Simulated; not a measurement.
Born–Oppenheimer molecular dynamics of CH4O2Si (8 atoms, charge 0, multiplicity 1). It starts at the highest image of a converged band, a first-order saddle point between two minima.

Level of theory: RKS B3LYP/def2-SVP.

```yaml
ensemble: NVE (velocity Verlet)
time_step: 0.5 fs
steps_asked: 200
starting_velocities_drawn_for: 100 K
seed: 3892
```

Frames 1 fs apart, positions in Å, forces in eV/Å.

Velocities at 10.0 fs (Å/ps):

```
O -0.35 -0.99 -1.22
Si 1.29 0.66 0.64
C 2.81 -0.10 -2.50
O -3.40 1.16 -0.24
H 8.42 1.70 0.00
H -2.43 2.95 3.43
H -4.69 -3.76 -0.26
H -11.24 -20.77 31.89
```

```xyz
8
Properties=species:S:1:pos:R:3:forces:R:3 time_fs=10.0 energy_less_start_eV=-0.036 T=148
O -1.249 1.155 -0.657 -0.10 0.74 0.55
Si 0.008 0.642 0.256 1.05 -0.92 0.22
C 0.264 -1.144 0.810 0.52 0.97 -1.06
O 1.163 -0.226 -0.666 -0.66 0.73 0.00
H -1.620 0.567 -1.303 -0.32 -0.53 -0.61
H 0.430 1.790 1.110 -0.14 -0.25 -0.28
H -0.388 -1.845 0.266 -0.19 -0.17 0.10
H 1.397 -1.069 0.250 -0.16 -0.55 1.07
8
Properties=species:S:1:pos:R:3:forces:R:3 time_fs=11.0 energy_less_start_eV=-0.110 T=243
O -1.249 1.154 -0.658 -0.07 0.74 0.69
Si 0.009 0.643 0.257 1.12 -0.81 0.08
C 0.267 -1.144 0.807 0.46 0.87 -1.36
O 1.159 -0.225 -0.666 -0.84 0.89 -0.05
H -1.613 0.566 -1.306 -0.34 -0.58 -0.67
H 0.427 1.792 1.112 -0.15 -0.26 -0.27
H -0.393 -1.850 0.266 -0.03 -0.06 0.23
H 1.385 -1.093 0.287 -0.16 -0.79 1.37
8
Properties=species:S:1:pos:R:3:forces:R:3 time_fs=12.0 energy_less_start_eV=-0.241 T=412
O -1.250 1.154 -0.659 -0.26 0.43 0.47
Si 0.011 0.643 0.257 1.19 -0.73 -0.15
C 0.270 -1.143 0.803 0.34 0.78 -1.66
O 1.155 -0.223 -0.666 -1.05 1.04 -0.09
H -1.609 0.559 -1.315 -0.14 -0.30 -0.36
H 0.423 1.791 1.111 -0.14 -0.22 -0.22
H -0.399 -1.855 0.269 0.15 0.05 0.35
H 1.371 -1.124 0.338 -0.08 -1.04 1.66
8
Properties=species:S:1:pos:R:3:forces:R:3 time_fs=13.0 energy_less_start_eV=-0.435 T=662
O -1.250 1.154 -0.659 -0.52 -0.03 0.10
Si 0.013 0.643 0.258 1.25 -0.67 -0.43
C 0.274 -1.141 0.798 0.11 0.76 -1.91
O 1.150 -0.220 -0.667 -1.28 1.12 -0.04
H -1.607 0.550 -1.328 0.13 0.12 0.11
H 0.417 1.789 1.109 -0.12 -0.14 -0.13
H -0.403 -1.860 0.275 0.29 0.10 0.42
H 1.357 -1.165 0.404 0.13 -1.26 1.88
8
Properties=species:S:1:pos:R:3:forces:R:3 time_fs=14.0 energy_less_start_eV=-0.694 T=995
O -1.251 1.154 -0.659 -0.72 -0.40 -0.16
Si 0.016 0.643 0.258 1.28 -0.63 -0.73
C 0.278 -1.139 0.791 -0.23 0.85 -2.07
O 1.145 -0.217 -0.667 -1.48 1.05 0.14
H -1.603 0.542 -1.340 0.34 0.45 0.48
H 0.410 1.784 1.105 -0.08 -0.04 -0.01
H -0.405 -1.863 0.284 0.36 0.08 0.42
H 1.344 -1.219 0.488 0.52 -1.37 1.94
8
Properties=species:S:1:pos:R:3:forces:R:3 time_fs=15.0 energy_less_start_eV=-1.017 T=1412
O -1.252 1.153 -0.660 -0.75 -0.55 -0.18
Si 0.019 0.642 0.259 1.25 -0.59 -0.99
C 0.281 -1.136 0.783 -0.41 1.05 -2.21
O 1.139 -0.213 -0.667 -1.60 0.78 0.44
H -1.597 0.538 -1.347 0.41 0.57 0.61
H 0.402 1.780 1.101 -0.04 0.08 0.11
H -0.403 -1.866 0.298 0.34 0.00 0.33
H 1.336 -1.285 0.591 0.81 -1.33 1.89
8
Properties=species:S:1:pos:R:3:forces:R:3 time_fs=16.0 energy_less_start_eV=-1.389 T=1890
O -1.254 1.153 -0.660 -0.60 -0.46 0.08
Si 0.023 0.642 0.259 1.10 -0.52 -1.16
C 0.284 -1.132 0.772 0.10 1.17 -2.29
O 1.131 -0.209 -0.667 -1.61 0.35 0.79
H -1.586 0.540 -1.348 0.32 0.43 0.45
H 0.394 1.776 1.098 0.00 0.18 0.21
H -0.398 -1.869 0.315 0.22 -0.12 0.16
H 1.336 -1.363 0.712 0.47 -1.03 1.77
8
Properties=species:S:1:pos:R:3:forces:R:3 time_fs=17.0 energy_less_start_eV=-1.736 T=2334
O -1.256 1.152 -0.661 -0.32 -0.15 0.55
Si 0.027 0.641 0.258 0.82 -0.35 -1.20
C 0.288 -1.128 0.760 1.44 0.94 -2.07
O 1.123 -0.204 -0.667 -1.47 -0.16 1.07
H -1.573 0.545 -1.345 0.12 0.08 0.05
H 0.386 1.774 1.097 0.03 0.24 0.28
H -0.390 -1.874 0.333 0.05 -0.24 -0.07
H 1.339 -1.452 0.849 -0.67 -0.36 1.40
8
Properties=species:S:1:pos:R:3:forces:R:3 time_fs=18.0 energy_less_start_eV=-1.938 T=2593
O -1.259 1.151 -0.661 -0.01 0.22 1.07
Si 0.031 0.640 0.257 0.43 -0.07 -1.08
C 0.292 -1.122 0.746 2.86 0.33 -1.38
O 1.114 -0.200 -0.666 -1.20 -0.70 1.22
H -1.558 0.552 -1.342 -0.10 -0.32 -0.43
H 0.378 1.774 1.099 0.06 0.24 0.29
H -0.383 -1.880 0.351 -0.09 -0.29 -0.29
H 1.336 -1.544 1.000 -1.94 0.59 0.60
8
Properties=species:S:1:pos:R:3:forces:R:3 time_fs=19.0 energy_less_start_eV=-1.954 T=2614
O -1.261 1.150 -0.660 0.20 0.44 1.37
Si 0.035 0.639 0.256 -0.06 0.31 -0.82
C 0.299 -1.117 0.731 3.60 -0.44 -0.41
O 1.104 -0.196 -0.664 -0.80 -1.25 1.23
H -1.544 0.555 -1.343 -0.22 -0.55 -0.70
H 0.371 1.776 1.104 0.07 0.19 0.24
H -0.376 -1.889 0.366 -0.11 -0.21 -0.46
H 1.315 -1.630 1.156 -2.68 1.50 -0.45
8
Properties=species:S:1:pos:R:3:forces:R:3 time_fs=20.0 energy_less_start_eV=-1.838 T=2467
O -1.263 1.149 -0.659 0.24 0.33 1.26
Si 0.040 0.638 0.254 -0.60 0.75 -0.45
C 0.309 -1.111 0.716 3.51 -1.14 0.52
O 1.093 -0.193 -0.661 -0.29 -1.77 1.12
H -1.532 0.553 -1.351 -0.17 -0.45 -0.59
H 0.365 1.781 1.111 0.08 0.09 0.16
H -0.370 -1.900 0.376 -0.01 0.01 -0.57
H 1.268 -1.702 1.308 -2.76 2.18 -1.45
8
Properties=species:S:1:pos:R:3:forces:R:3 time_fs=21.0 energy_less_start_eV=-1.665 T=2244
O -1.265 1.149 -0.657 0.16 -0.02 0.82
Si 0.044 0.637 0.253 -1.17 1.19 -0.01
C 0.321 -1.107 0.701 2.86 -1.67 1.29
O 1.083 -0.191 -0.658 0.30 -2.27 0.91
H -1.522 0.547 -1.363 -0.01 -0.08 -0.15
H 0.359 1.786 1.119 0.08 -0.03 0.05
H -0.364 -1.911 0.381 0.18 0.30 -0.65
H 1.195 -1.753 1.446 -2.38 2.58 -2.26
```

Of the whole run (100 fs, mean temperature of the second half 1876 K): The conserved energy stayed within 1.2 meV per atom of its start (net change -0.17 meV per atom), so the integration is sound. The system heated up, since it started high on the potential surface and ran downhill. A run of 0.1 ps of so small a system gives no equilibrium averages. The orbitals stay closed-shell, which can raise the energy where a bond breaks towards radicals; this wasn't checked here.

Run time: 8.1 min on 1 thread of Arm Neoverse V1, on a shared host, peak memory 0.14 GiB.
